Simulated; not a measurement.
Reaction (redistribution): `CO[SiH](N)O[SiH3]` + `Br[Si]Br` → `CO[SiH](Br)O[SiH3]` + `N[Si]Br`

Gas-phase electronic energies from the program, PBE0-D4/def2-TZVP geometries. CBS: MP2 limit from def2 TZ/QZ plus the TZ coupled-cluster correction, frozen cores. Functionals use def2-TZVPP. For Br outer-core shells are correlated without core-valence functions, which leaves a few kJ/mol of doubt a bond. Scalar relativity is left out up to krypton. One conformer a species, not always the lowest.

```json
{"level": "r2SCAN-D4", "ΔE (kJ/mol)": "-24.0", "difference from CCSD(T)/CBS": "1.8"}
{"level": "ωB97M-V", "ΔE (kJ/mol)": "-25.5", "difference from CCSD(T)/CBS": "0.3"}
{"level": "PBE", "ΔE (kJ/mol)": "-19.4", "difference from CCSD(T)/CBS": "6.4"}
{"level": "r2SCAN", "ΔE (kJ/mol)": "-24.2", "difference from CCSD(T)/CBS": "1.6"}
{"level": "MP2/def2-TZVPP", "ΔE (kJ/mol)": "-28.3", "difference from CCSD(T)/CBS": "-2.5"}
{"level": "SCS-MP2/def2-TZVPP", "ΔE (kJ/mol)": "-28.1", "difference from CCSD(T)/CBS": "-2.3"}
{"level": "CCSD/def2-TZVPP", "ΔE (kJ/mol)": "-26.6", "difference from CCSD(T)/CBS": "-0.8"}
{"level": "CCSD(T)/def2-TZVPP", "ΔE (kJ/mol)": "-25.7", "difference from CCSD(T)/CBS": "0.1"}
{"level": "HF/CBS(def2)", "ΔE (kJ/mol)": "-28.6", "difference from CCSD(T)/CBS": "-2.8"}
{"level": "CCSD/CBS(def2)", "ΔE (kJ/mol)": "-26.7", "difference from CCSD(T)/CBS": "-0.9"}
{"level": "CCSD(T)/CBS", "ΔE (kJ/mol)": "-25.8", "difference from CCSD(T)/CBS": "0"}
```

Largest T1 diagnostic among the species: 0.011.

CCSD(T)/CBS has its own doubt, a few kJ/mol and more with outer-core shells, so smaller differences from it don't rank the levels.

Wall-clock times of runs on species here (3 to 15 atoms): PBE0-D4/def2-TZVPP single point (4 runs), 1.3 to 7 s each on 2 to 4 threads, plus one NVIDIA H100 GPU for 2 of the runs; PBE0-D4/def2-TZVP relaxation (4 runs), 11 to 98 s each on 2 to 4 threads, plus one NVIDIA H100 GPU for 2 of the runs. They ran on AMD EPYC 7R13 or Arm Neoverse V1 (where recorded). Some hosts and some GPUs were shared, and the program was a development build.
